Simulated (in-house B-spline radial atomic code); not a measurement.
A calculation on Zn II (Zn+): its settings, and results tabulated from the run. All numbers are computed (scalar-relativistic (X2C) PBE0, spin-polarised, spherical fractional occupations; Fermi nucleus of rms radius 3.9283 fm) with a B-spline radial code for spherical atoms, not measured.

Command:
```bash
python run_scf.py task.json out
```
Settings (nuclear radius in fm, mass in u):
```
Z                30
configuration    [Ar] 3d10 4s1
hamiltonian      x2c
method           pbe0
spin_polarised   True
nucleus          fermi
rms_radius       3.9283
atomic_mass      63.92914
speed_of_light   137.035999084
```

Output (hartree, bohr):
```
 radial grid: 82 intervals, B-splines of order 8, outer radius 60 bohr

 iter        energy (Eh)    residual
    1       -1794.700569    3.63e-01
    2       -1794.625927    1.58e-01
    3       -1795.263681    6.38e-02
    4       -1795.353754    2.70e-02
    5       -1795.287542    5.49e-02
    6       -1795.377469    3.68e-03
    7       -1795.377903    1.98e-04
    8       -1795.377904    2.89e-05
    9       -1795.377904    3.85e-06
   10       -1795.377904    1.04e-07

 total energy                     -1795.37790
 kinetic                            1828.4593
 electron-nucleus                  -4322.0809
 Hartree                             769.8710
 exact exchange                      -17.5649
 exchange-correlation                -54.0624

 orbital      occ     eigenvalue          <r>       <r^2>       <1/r>       r_max
 1s up      1.000      -352.0312    0.0499406   0.0033679     30.7628      0.0325
 1s down    1.000      -352.0287    0.0499409  0.00336793     30.7627      0.0325
 2s up      1.000       -43.5830     0.225668   0.0601511     6.68099      0.1891
 2s down    1.000       -43.5822      0.22568   0.0601578     6.68053      0.1891
 2p up      3.000       -37.7864     0.198102   0.0481346     6.47032       0.152
 2p down    3.000       -37.7863     0.198109   0.0481384     6.47012       0.152
 3s up      1.000        -5.3697     0.681238    0.536425     2.09956      0.5884
 3s down    1.000        -5.3661     0.681227    0.536299      2.0992      0.5885
 3p up      3.000        -3.6269     0.714721    0.603856     1.93046      0.5933
 3p down    3.000        -3.6253     0.713642    0.601531     1.93245      0.5933
 3d up      5.000        -0.8298     0.895544     1.06806     1.51614      0.5697
 3d down    5.000        -0.8237     0.882818     1.03136     1.52898      0.5688
 4s up      1.000        -0.5611       2.4133     6.69247    0.534781       2.009

 Slater integrals (Eh)
   F0(3d up,3d up)               1.049331
   F2(3d up,3d up)               0.475051
   F4(3d up,3d up)               0.293631
   F0(3d up,3d down)             1.055608
   F2(3d up,3d down)             0.478867
   F4(3d up,3d down)             0.296167
   F0(3d up,4s up)               0.475241
   G2(3d up,4s up)               0.053745
   F0(3d down,3d down)           1.061954
   F2(3d down,3d down)           0.482752
   F4(3d down,3d down)           0.298754
   F0(3d down,4s up)             0.475990
   F0(4s up,4s up)               0.374330
```


One-electron X2C: radii and densities carry no picture-change correction, so inner-shell <1/r> comes out high (for 1s by about 2 % at Z = 33, 5 % at 54, 10 % at 75, 30 % at 118) and <r> low.

Time and hardware: the calculation behind this took 0.33 s on one thread (processor not recorded).
